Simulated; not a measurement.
Cost and result up the ladder for cis-NiCl2(en)2 (C₄H₁₆Cl₂N₄Ni) (27 atoms). Charge 0, multiplicity 3. Geometry: r2SCAN-D4/def2-SVP.

```xyz
27

C    -0.3436    2.5724    0.6495
C    -1.5061    1.8461    1.3196
C     1.9048   -1.7750   -0.7994
C     1.0478   -2.4467    0.2694
Cl   -0.7393    1.4445   -2.4517
Cl   -1.9528   -1.9248   -1.0609
N     0.6615    1.6054    0.1751
N    -2.0334    0.8676    0.3752
N     1.0174   -1.0489   -1.7009
N     0.1990   -1.4518    0.9476
Ni   -0.4715   -0.0841   -0.6152
H     1.4207    1.4866    0.8474
H     1.0413    1.9304   -0.7185
H     0.0802    3.3326    1.3298
H    -0.7263    3.0844   -0.2484
H    -1.1508    1.3047    2.2158
H    -2.2558    2.5847    1.6641
H    -2.4631    1.3136   -0.4420
H    -2.7056    0.2089    0.7695
H     0.4111   -1.6798   -2.2355
H     1.4882   -0.4262   -2.3579
H     2.5312   -2.5357   -1.3047
H     2.5941   -1.0472   -0.3327
H     0.3603   -3.1496   -0.2288
H     1.6824   -3.0182    0.9702
H     0.6215   -1.1219    1.8167
H    -0.7133   -1.8718    1.1467
```

The program on 2 threads of AMD EPYC 7R13 on a shared host and a share (18 GiB) of an NVIDIA H100 80GB HBM3. Times are rough, and most runs start from the orbitals of an earlier one. PBE0-D4/def2-TZVP serves as the yardstick here, not as an exact answer. Differences are given only for rows in sets of like size (and for xTB, whose basis is part of the method), since another set adds its own error. Binding counts from free atoms at the same level (C triplet, Cl doublet, N quartet, Ni triplet, H doublet; other spins of the atoms weren't run), without zero-point energy or a counterpoise term.

Correlated methods freeze 23 core orbitals; core or outer-core shells of Ni are correlated, in sets that lack core-valence functions. Single mean-field runs in def2-TZVP are fitted with def2-universal-jkfit. No other spin state of charge 0 was run. Another isomer (triplet) lies 0.53 eV lower at PBE0-D4/def2-TZVP; other spin states weren't run for this one.

Run but left out: HF/STO-3G (⟨S²⟩ 3.00, where a pure state has 2.00).

Correlated methods converge slowly with the basis.

| level | functions | binding energy per atom (eV) | difference from PBE0-D4/def2-TZVP (eV) |
| --- | --- | --- | --- |
| MP2/def2-TZVP | 463 | 3.65 | -0.12 |
| PBE0-D4/def2-SVP | 259 | 3.84 | – |
| PBE0-D4/def2-TZVP | 463 | 3.77 | 0.00 |
| BHLYP-D4/def2-TZVP | 463 | 3.66 | -0.11 |
| r2SCAN-D4/def2-TZVP | 463 | 3.77 | -0.01 |
| PBE-D4/def2-TZVP (with forces) | 463 | 3.84 | 0.07 |
| PBE-D4/def2-SVP | 259 | 3.91 | – |

Estimate how long each takes.

r2SCAN-D4/def2-TZVP 8.6 s; PBE-D4/def2-TZVP (with forces) 9 s; PBE0-D4/def2-TZVP 9.5 s; PBE-D4/def2-SVP 9.5 s; PBE0-D4/def2-SVP 10 s; BHLYP-D4/def2-TZVP 12 s; MP2/def2-TZVP 13 s. On shared hardware such times vary by a factor of up to 3.
